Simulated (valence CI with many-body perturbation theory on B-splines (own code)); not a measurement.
## Rn52+: electric-dipole lines

Computed by configuration interaction combined with many-body perturbation theory (CI+MBPT): six valence electrons over a frozen Dirac-Fock core [Ar] 3d10, a basis of 9 s, 9 p, 8 d, 6 f, 3 g, 1 h functions for each j, with the one-electron correlation potential Σ1, the two-electron term Σ2, the three-electron term Σ3, Breit, model QED; selected CI, second order for the rest, scaled by the run's own slope (own B-spline code, finite nucleus).

The last digits are not significant, and no measured levels were compared; by estimate large intervals hold to a few tenths of a per cent, small ones and those within an open d or f shell to about a per cent. Among the levels kept, up to 570 cm⁻¹ of a level comes from second order outside the variational space, and about a tenth of that is noise between levels of different J, which matters for small intervals.

Lines 1 to 50 of 145 in falling wavelength, among levels below 34.815 Ry, chosen from the strongest by gf and those to the six lowest levels. Wavelengths and rates use the calculated energies. Electric multipoles are in the length gauge with retardation, E1 and E2 with the static RPA response of the core. Weak lines are less certain than strong ones. Lines between different terms over intervals too small for the method are left out, as are lines whose strength nearly cancels. The highest levels of a list are the least certain.

Levels are named by their leading jj configuration (3d3/2^4 stands for four electrons in 3d with j = 3/2), which in mixed levels can hold well under half, so a name can repeat and another be missing. Letters in brackets count levels of one name in rising energy.

| λ vac (Å) | Upper | Lower | A (s⁻¹) | log gf | Branch % |
| --- | --- | --- | --- | --- | --- |
| 7876 | (4s^2 4p1/2 4p3/2^2 4d5/2) J=4 [b] | (4s^2 4p1/2^2 4d3/2 4d5/2) J=4 | 8.27e+01 | -5.16 | 0.0 |
| 3494 | (4s^2 4p1/2 4p3/2^2 4d5/2) J=5 | (4s^2 4p1/2^2 4d3/2 4d5/2) J=4 | 3.28e+03 | -4.18 | 0.0 |
| 2353 | (4s^2 4p1/2 4p3/2^2 4d5/2) J=4 [b] | (4s^2 4p1/2^2 4d3/2 4d5/2) J=3 | 7.21e+03 | -4.27 | 0.0 |
| 1586 | (4s^2 4p1/2 4p3/2^2 4d3/2) J=3 [a] | (4s^2 4p1/2^2 4d3/2^2) J=2 | 2.11e+04 | -4.25 | 0.0 |
| 1555 | (4s^2 4p1/2 4p3/2^3) J=1 | (4s^2 4p1/2^2 4p3/2 4d3/2) J=1 | 5.35e+03 | -5.24 | 0.0 |
| 1421 | (4s^2 4p1/2 4p3/2^3) J=1 | (4s^2 4p1/2^2 4p3/2 4d3/2) J=0 | 6.50e+03 | -5.23 | 0.0 |
| 996.2 | (4s^2 4p1/2 4p3/2^3) J=1 | (4s^2 4p1/2^2 4p3/2 4d3/2) J=2 | 1.05e+04 | -5.33 | 0.0 |
| 967.0 | (4s^2 4p1/2 4p3/2^3) J=2 | (4s^2 4p1/2^2 4p3/2 4d3/2) J=3 | 7.42e+03 | -5.28 | 0.0 |
| 925.9 | (4s^2 4p1/2 4p3/2^3) J=2 | (4s^2 4p1/2^2 4p3/2 4d3/2) J=1 | 1.63e+05 | -3.98 | 0.3 |
| 769.6 | (4s^2 4p1/2 4p3/2^2 4d5/2) J=3 [b] | (4s^2 4p1/2^2 4d3/2 4d5/2) J=2 | 1.25e+04 | -5.11 | 0.0 |
| 696.9 | (4s^2 4p1/2^2 4d3/2 4d5/2) J=3 | (4s^2 4p1/2 4p3/2^2 4d3/2) J=2 [c] | 1.10e+05 | -4.25 | 0.0 |
| 694.1 | (4s^2 4p1/2 4p3/2^3) J=2 | (4s^2 4p1/2^2 4p3/2 4d3/2) J=2 | 1.41e+05 | -4.29 | 0.3 |
| 687.0 | (4s^2 4p1/2 4p3/2^2 4d5/2) J=2 [b] | (4s^2 4p1/2^2 4d3/2 4d5/2) J=1 | 3.26e+04 | -4.94 | 0.0 |
| 666.0 | (4s^2 4p1/2^2 4p3/2 4f5/2) J=3 | (4s^2 4p1/2 4p3/2^2 4d5/2) J=4 [b] | 1.20e+05 | -4.25 | 0.0 |
| 640.2 | (4s^2 4p1/2^2 4d3/2 4d5/2) J=3 | (4s^2 4p1/2 4p3/2^2 4d3/2) J=3 [b] | 6.63e+04 | -4.54 | 0.0 |
| 590.3 | (4s^2 4p1/2 4p3/2^2 4d5/2) J=2 [b] | (4s^2 4p1/2^2 4d3/2 4d5/2) J=2 | 1.13e+05 | -4.53 | 0.0 |
| 587.6 | (4s^2 4p1/2 4p3/2^2 4d5/2) J=3 [b] | (4s^2 4p1/2^2 4d3/2 4d5/2) J=3 | 5.83e+04 | -4.68 | 0.0 |
| 587.1 | (4s^2 4p1/2^2 4d3/2 4d5/2) J=2 | (4s^2 4p1/2 4p3/2^2 4d3/2) J=1 [b] | 2.00e+05 | -4.29 | 0.0 |
| 562.1 | (4s^2 4p1/2 4p3/2^2 4d3/2) J=1 [b] | (4s^2 4p1/2^2 4d3/2^2) J=0 | 4.88e+05 | -4.16 | 0.0 |
| 544.3 | (4s^2 4p1/2^2 4d3/2 4d5/2) J=2 | (4s^2 4p1/2 4p3/2^2 4d3/2) J=2 [c] | 3.35e+05 | -4.13 | 0.0 |
| 537.7 | (4s^2 4p1/2^2 4d3/2 4d5/2) J=4 | (4s^2 4p1/2 4p3/2^2 4d3/2) J=3 [b] | 1.34e+05 | -4.28 | 0.0 |
| 515.0 | (4s^2 4p1/2^2 4d3/2 4d5/2) J=1 | (4s^2 4p1/2 4p3/2^2 4d3/2) J=1 [b] | 4.62e+05 | -4.26 | 0.0 |
| 481.8 | (4s^2 4p1/2^2 4d3/2 4d5/2) J=1 | (4s^2 4p1/2 4p3/2^2 4d3/2) J=2 [c] | 1.79e+05 | -4.73 | 0.0 |
| 475.9 | (4s^2 4p1/2^2 4p3/2 4f5/2) J=3 | (4s^2 4p1/2 4p3/2^2 4d5/2) J=3 [a] | 7.08e+04 | -4.77 | 0.0 |
| 475.9 | (4s^2 4p1/2 4p3/2^2 4d5/2) J=1 | (4s^2 4p3/2^4) J=0 | 1.77e+06 | -3.75 | 0.0 |
| 446.6 | (4s^2 4p3/2^4) J=0 | (4s^2 4p1/2 4p3/2^2 4d3/2) J=1 [a] | 7.08e+05 | -4.67 | 0.2 |
| 414.8 | (4s^2 4p1/2^2 4d3/2 4d5/2) J=3 | (4s^2 4p1/2 4p3/2^2 4d3/2) J=2 [b] | 4.82e+04 | -5.06 | 0.0 |
| 410.6 | (4s^2 4p1/2 4p3/2^2 4d3/2) J=3 [b] | (4s^2 4p1/2^2 4d3/2^2) J=2 | 7.89e+05 | -3.86 | 0.0 |
| 390.2 | (4s^2 4p1/2 4p3/2^2 4d3/2) J=2 [c] | (4s^2 4p1/2^2 4d3/2^2) J=2 | 8.96e+05 | -3.99 | 0.0 |
| 377.6 | (4s^2 4p1/2^2 4p3/2 4d5/2) J=2 | (4s^2 4p1/2 4p3/2^3) J=2 | 2.98e+06 | -3.50 | 0.0 |
| 370.8 | (4s^2 4p1/2 4p3/2^2 4d3/2) J=1 [b] | (4s^2 4p1/2^2 4d3/2^2) J=2 | 1.81e+05 | -4.95 | 0.0 |
| 324.1 | (4s^2 4p1/2^2 4p3/2 4d5/2) J=2 | (4s^2 4p1/2 4p3/2^3) J=1 | 2.94e+06 | -3.64 | 0.0 |
| 305.3 | (4s^2 4p1/2^2 4d3/2 4d5/2) J=4 | (4s^2 4p1/2 4p3/2^2 4d3/2) J=4 | 1.10e+06 | -3.86 | 0.0 |
| 297.5 | (4s^2 4p1/2^2 4p3/2 4f5/2) J=3 | (4s^2 4p1/2 4p3/2^2 4d3/2) J=2 [c] | 1.82e+05 | -4.77 | 0.0 |
| 297.0 | (4s^2 4p1/2^2 4d3/2 4d5/2) J=3 | (4s^2 4p1/2 4p3/2^2 4d3/2) J=3 [a] | 1.30e+06 | -3.92 | 0.0 |
| 286.7 | (4s^2 4p1/2^2 4p3/2 4f5/2) J=3 | (4s^2 4p1/2 4p3/2^2 4d3/2) J=3 [b] | 4.16e+06 | -3.44 | 0.0 |
| 272.8 | (4s^2 4p1/2^2 4d3/2 4d5/2) J=4 | (4s^2 4p1/2 4p3/2^2 4d3/2) J=3 [a] | 1.98e+05 | -4.70 | 0.0 |
| 269.8 | (4s^2 4p1/2^2 4p3/2 4d5/2) J=3 | (4s^2 4p1/2 4p3/2^3) J=2 | 1.24e+05 | -5.02 | 0.0 |
| 266.3 | (4s^2 4p1/2^2 4d3/2 4d5/2) J=3 | (4s^2 4p1/2 4p3/2^2 4d3/2) J=2 [a] | 5.60e+05 | -4.38 | 0.0 |
| 257.3 | (4s^2 4p1/2^2 4d3/2^2) J=0 | (4s 4p1/2^2 4p3/2^3) J=1 | 9.21e+05 | -5.04 | 0.0 |
| 243.9 | (4s^2 4p1/2^2 4p3/2 4d5/2) J=1 | (4s^2 4p1/2 4p3/2^3) J=2 | 7.19e+06 | -3.72 | 0.0 |
| 240.8 | (4s^2 4p1/2^2 4d3/2 4d5/2) J=2 | (4s^2 4p1/2 4p3/2^2 4d3/2) J=1 [a] | 2.75e+06 | -3.92 | 0.0 |
| 240.5 | (4s^2 4p1/2^2 4d3/2 4d5/2) J=2 | (4s^2 4p1/2 4p3/2^2 4d3/2) J=2 [a] | 4.35e+06 | -3.72 | 0.0 |
| 237.4 | (4s^2 4p1/2^2 4d3/2^2) J=2 | (4s 4p1/2^2 4p3/2^3) J=2 | 1.53e+05 | -5.19 | 0.0 |
| 230.7 | (4s^2 4p1/2^2 4d3/2 4d5/2) J=1 | (4s^2 4p1/2 4p3/2^2 4d3/2) J=0 | 4.76e+06 | -3.94 | 0.0 |
| 230.5 | (4s^2 4p1/2^2 4p3/2 4f5/2) J=3 | (4s^2 4p1/2 4p3/2^2 4d3/2) J=2 [b] | 1.23e+06 | -4.17 | 0.0 |
| 227.7 | (4s^2 4p1/2^2 4d3/2 4d5/2) J=1 | (4s^2 4p1/2 4p3/2^2 4d3/2) J=1 [a] | 7.72e+06 | -3.74 | 0.0 |
| 227.5 | (4s^2 4p1/2^2 4d3/2 4d5/2) J=1 | (4s^2 4p1/2 4p3/2^2 4d3/2) J=2 [a] | 1.52e+06 | -4.45 | 0.0 |
| 203.9 | (4s^2 4p1/2^2 4p3/2 4f5/2) J=3 | (4s^2 4p1/2 4p3/2^2 4d3/2) J=4 | 1.31e+08 | -2.24 | 0.0 |
| 188.9 | (4s^2 4p1/2^2 4p3/2 4f5/2) J=3 | (4s^2 4p1/2 4p3/2^2 4d3/2) J=3 [a] | 1.92e+07 | -3.14 | 0.0 |

Timing: the run behind this took 13 min of wall time on one thread of Intel Xeon at 2.3 GHz. The host was shared, so the time is rough.
